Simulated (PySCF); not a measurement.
HP2 (SMILES P#[PH+]), charge +1, singlet, at a GFN2-xTB geometry.

Here is a job for PySCF.
```python
from pyscf import gto, scf, dft, solvent

mol = gto.Mole()
mol.atom = '''
    P    -0.00000000   -0.00000000   -1.02596745
    P     0.00000000    0.00000000    0.87502950
    H     0.00000000    0.00000000    2.26406917
'''
mol.basis = '6-31g'
mol.charge = 1
mol.verbose = 4
mol.build()

mf = dft.RKS(mol)
mf.xc = 'b3lyp'
mf = mf.PCM()
mf.with_solvent.method = 'IEF-PCM'
mf.with_solvent.eps = 35.688
mf.kernel()
```

Problem. What does this run give for the number of basis functions, Mulliken (on the basis functions themselves) charges in atom order?

Solution. 
The number of basis functions is 28 and the Mulliken (on the basis functions themselves) charges in atom order is P1 0.54, P2 0.22, H3 0.24.
